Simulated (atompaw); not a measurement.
# Cutoff test, Tb (Z = 65), PAW (atompaw)

terbium, PAW, made with atompaw 4.2.0.5 (LDA (PW92), scalar-relativistic). Core [Kr] 4d10 5s2, reference 4f8 5p6 5d0 6s0 6p0 (charge +3). Waves: 6s (bound, empty): rc 3.00 bohr; 6s channel at 1 Ry: rc 3.00 bohr; 5p (bound): rc 2.25 bohr; 6p (bound, empty): rc 2.15 bohr; 5d (bound, empty): rc 3.00 bohr; 5d channel at -0.85 Ry: rc 3.00 bohr; 4f (bound): rc 1.50 bohr; 4f channel at 2.45 Ry: rc 1.50 bohr. Local part: troulliermartins scheme with l = 4 at 0 Ry, radius 2.45 bohr. Core correction: smooth core density matched at 2.25 bohr. Augmentation charge: sinc compensation charge, radius 2.95 bohr; PAW radius 3.00 bohr; waves and projectors: custom polynom2 7 10 vanderbiltortho.

The pseudo-atom Hamiltonian at the reference potential is diagonalised in spherical Bessel functions j_l(qr) that vanish at 20 bohr, with q² up to the cutoff. All-electron valence levels (Ry): 6s -1.6761, 5p -3.8940, 6p -1.2591, 5d -1.8361, 4f -2.5404.

How do the lowest levels (Ry) of each channel move with the cutoff, and are there ghosts?

```tsv
cutoff (Ry)	s #1	s #2	s #3	p #1	p #2	p #3	p #4	d #1	d #2	f #1	Σ f·Δε (mRy)
8	-1.6759	-1.0813	-0.7614	-3.8656	-1.2791	-0.6358	-0.3883	-1.8076	-0.7529	-1.6400	7361.2
15	-3.0406	-1.6760	-0.7736	-4.0449	-3.8172	-1.2588	-0.6321	-1.8324	-0.7577	-2.0027	4749.5
25	-3.2096	-1.6761	-0.7736	-5.8394	-3.8939	-1.2591	-0.6323	-1.8352	-0.7582	-2.2371	2413.9
35	-3.2127	-1.6761	-0.7736	-5.9679	-3.8939	-1.2591	-0.6323	-1.8358	-0.7583	-2.4148	992.1
50	-3.2143	-1.6761	-0.7736	-5.9739	-3.8940	-1.2591	-0.6323	-1.8360	-0.7584	-2.4880	407.1
70	-3.2145	-1.6761	-0.7736	-5.9787	-3.8940	-1.2591	-0.6323	-1.8361	-0.7584	-2.4958	344.0
100	-3.2145	-1.6761	-0.7736	-5.9831	-3.8940	-1.2591	-0.6323	-1.8361	-0.7584	-2.5100	230.3
140	-3.2145	-1.6761	-0.7736	-5.9848	-3.8940	-1.2591	-0.6323	-1.8361	-0.7584	-2.5152	189.0
180	-3.2146	-1.6761	-0.7736	-5.9855	-3.8940	-1.2591	-0.6323	-1.8361	-0.7584	-2.5272	92.6
260	-3.2146	-1.6761	-0.7736	-5.9859	-3.8940	-1.2591	-0.6323	-1.8361	-0.7584	-2.5360	22.3
400	-3.2146	-1.6761	-0.7736	-5.9861	-3.8940	-1.2591	-0.6323	-1.8361	-0.7584	-2.5388	0.0
```

Result: ghost states, extra bound levels that the all-electron valence spectrum of the same l lacks: p at -81.4 eV, s at -43.7 eV (a true bound ghost makes a file unfit for plane-wave use); 10 mRy is reached at over 300 Ry and 1 mRy at over 300 Ry.

Run time: the atompaw run behind this took 12 s (wall time) on one thread (processor not recorded).
